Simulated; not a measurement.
At78+, configuration [He] 2s2 2p3.

Calculated with a radial shooting solver on a logarithmic mesh with Libxc functionals: Dirac Kohn-Sham, relativistic LDA (MacDonald-Vosko exchange, VWN5 correlation), spin-unpolarised, spherical densities, finite nucleus; open shells fill j = l - 1/2 first; Fermi nuclear charge, rms radius 5.5391 fm.

Energy parts (eV):
| part | energy |
|---|---|
| total | -345509.09 |
| kinetic | 437272.26 |
| electron-nucleus | -795675.88 |
| Hartree | 15026.46 |
| exchange-correlation | -2131.93 |

Orbitals (lengths in bohr, moments of r in powers of bohr; r(max) is where P^2 peaks):
\begin{tabular}{lrrrrr}
orbital & occ. & eigenvalue (eV) & <r> & <r^4> & r(max) \\ \hline
1s1/2 & 2 & -104026.5 & 0.01534 & 2.977e-07 & 0.009346 \\
2s1/2 & 2 & -25335.49 & 0.06216 & 0.00003726 & 0.05393 \\
2p1/2 & 2 & -24943.71 & 0.05054 & 0.00002114 & 0.03897 \\
2p3/2 & 1 & -22197.55 & 0.05919 & 0.00003451 & 0.04667 \\
\end{tabular}

The highest occupied level is 2p3/2 at -22198 eV. Summed over all electrons, <r^2> = 0.02054 bohr^2, which gives a Langevin (diamagnetic) susceptibility term of -0.0163 x 10^-6 cm^3/mol. The density falls to 0.001 e/bohr^3 at r = 0.26 bohr. The electron density at the nucleus is 3.33e+06 e/bohr^3. For comparison, the ionisation energy in NIST's Atomic Spectra Database is 22420 eV (theoretical). In exact Kohn-Sham theory the highest level is minus the ionisation energy, but local and semilocal functionals leave it too shallow, through self-interaction and a potential that decays too fast; potentials with the right tail come closer.

Beside tabulated values, note that spin-unpolarised runs miss the spin-polarisation part of the exchange energy of open shells.

Run time: the run behind this took 0.02 s (wall time) on one thread (processor not recorded).
